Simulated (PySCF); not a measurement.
A PySCF script (with the pyscf-properties extension) for the NMR shieldings of SMILES CO[SiH2][SiH2]Br, CH7BrOSi2, on a GFN2-xTB geometry:

```python
import basis_set_exchange as bse
import numpy as np
from pyscf import gto, dft
from pyscf.prop import nmr

atoms = """
C    -2.076306    0.597909   -0.713091
O    -0.895907   -0.055138   -0.369726
Si    0.430404    0.607368    0.287650
Si    1.669737   -1.309097    0.408046
Br    3.629788   -0.727525    1.302273
H    -2.530374    1.060594    0.165502
H    -1.884603    1.375376   -1.455410
H    -2.764761   -0.137318   -1.129751
H     0.125969    1.253876    1.572889
H     0.979216    1.669849   -0.568073
H     1.231944   -2.376721    1.309065
H     2.086092   -1.959858   -0.835402
"""
names = dict.fromkeys(["C", "O", "Si", "Br", "H"], "pcSseg-1")
basis = {el: gto.basis.parse(bse.get_basis(n, elements=[el], fmt="nwchem")) for el, n in names.items()}
mol = gto.M(atom=atoms, basis=basis, charge=0, verbose=0)
mf = dft.RKS(mol, xc="PBE0")
mf.grids.level = 2
mf.grids.alignment = dft.numint.BLKSIZE   # the property module wants whole blocks of grid points
mf.conv_tol = 1e-9
mf.kernel()

calc = nmr.RKS(mf)   # GIAO
C = mf.mo_coeff
Co = C[:, mf.mo_occ > 0]
resp = mf.gen_response(singlet=True, hermi=2)
def vind(x):   # induced exchange potential for any number of trial vectors
    d = np.einsum("pi,xij,qj->xpq", C, 2 * x.reshape(-1, C.shape[1], Co.shape[1]), Co, optimize=True)
    return np.einsum("xpq,pi,qj->xij", resp(d - d.transpose(0, 2, 1)), C, Co, optimize=True).ravel()
mo1, _ = nmr.rhf.solve_mo1(calc, with_cphf=vind)
sigma = calc.kernel(mo1)
for i, s in enumerate(sigma):   # ppm
    w = np.linalg.eigvalsh((s + s.T) / 2)
    print("%2d %-2s iso %8.1f  s11 %8.1f  s22 %8.1f  s33 %8.1f" % (i, mol.atom_pure_symbol(i), w.mean(), *w))
```

Problem. Give the expected output.

Solution. 
```
 0 C  iso    131.2  s11    103.2  s22    104.0  s33    186.3
 1 O  iso    347.5  s11    302.4  s22    355.9  s33    384.3
 2 Si iso    375.6  s11    323.7  s22    328.4  s33    474.6
 3 Si iso    399.1  s11    368.1  s22    381.2  s33    448.2
 4 Br iso   2945.0  s11   2829.2  s22   2973.4  s33   3032.4
 5 H  iso     28.2  s11     24.1  s22     25.8  s33     34.6
 6 H  iso     28.2  s11     24.1  s22     25.8  s33     34.6
 7 H  iso     27.8  s11     23.4  s22     25.5  s33     34.5
 8 H  iso     26.6  s11     23.4  s22     25.9  s33     30.4
 9 H  iso     26.6  s11     23.4  s22     25.9  s33     30.4
10 H  iso     26.3  s11     21.4  s22     25.4  s33     32.2
11 H  iso     26.3  s11     21.4  s22     25.4  s33     32.2
```

These numbers come from an equivalent density-fitted implementation of the same equations, which agrees with the script to about 0.01 ppm for H and up to a few tenths of a ppm for heavy atoms, so last digits may differ.

Relativistic effects, spin–orbit coupling among them, are left out; they matter for Br and for the light atoms bonded to it.

Size and cost of the density-fitted run: 158 basis functions, 20 s wall time on 1 thread of an Arm Neoverse V1, shared host; peak memory 0.68 GiB.
